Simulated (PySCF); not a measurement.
Screening by computed properties: pick the candidate that meets the target.

All species are isolated and taken at one optimised geometry, non-relativistic unless stated; the electronic structure was computed with PySCF and density fitting.

Dipoles, sizes and rotational constants follow the conformer. The torsions of the flexible species, by atom-mapped SMILES:
- `[CH2+:1][CH:2][c:3]1[cH:4][n:5][c:6]([CH:7]=[O:8])[o:9]1`: C1–C2–C3–C4 175°, N5–C6–C7–O8 -173°
- `[CH3:1][C@H:2]1[CH2:3][Si:4]([NH:5][SiH3:6])[O:7]1`: C3–Si4–N5–Si6 69°
- `[CH2:1][C:2](=[O:3])[CH:4]1[CH2:5][CH2:6]1`: C1–C2–C4–C5 146°
- `[OH:1][CH2:2][CH:3][C:4]1=[CH:5][CH2:6]1`: O1–C2–C3–C4 -6°, C2–C3–C4–C5 1°, H–O1–C2–C3 38°
- `[CH2:1]=[CH:2][CH2:3][CH:4][OH:5]`: C1–C2–C3–C4 -100°, C2–C3–C4–O5 73°, H–O5–C4–C3 15°

Question: Wanted: isotropic g value between 2.003 and 2.0033 (unrestricted B3LYP/pcH-1, mean-field spin–orbit) and smallest rotational constant above 1.5 GHz (GFN2-xTB), at GFN2-xTB geometries. Which candidate meets both?
A. `[CH2+][CH]c1cnc(C=O)o1` [radical]
B. `C=CC[CH]O` [radical]
C. `[CH2]C(=O)C1CC1` [radical]
D. `OC[CH]C1=CC1` [radical]
E. `C[C@H]1C[Si](N[SiH3])O1` [radical]
F. `[CH]1CC2(CC2)O1` [radical]

Answer: B. Computed values:
```csv
species,isotropic g value,smallest rotational constant
C[C@H]1C[Si](N[SiH3])O1 [radical],2.00242,1.050 GHz
OC[CH]C1=CC1 [radical],2.00267,1.907 GHz
C=CC[CH]O [radical],2.00317,2.865 GHz
[CH]1CC2(CC2)O1 [radical],2.00345,2.931 GHz
[CH2+][CH]c1cnc(C=O)o1 [radical],2.00431,0.877 GHz
[CH2]C(=O)C1CC1 [radical],2.00498,2.406 GHz
```

Time and hardware: 6 timed runs behind this (inputs of 12 to 17 atoms) took 25 to 58 s of wall time each (median 35 s), on one thread of various AMD EPYC and Arm Neoverse processors. The hosts were shared, so the times are rough.
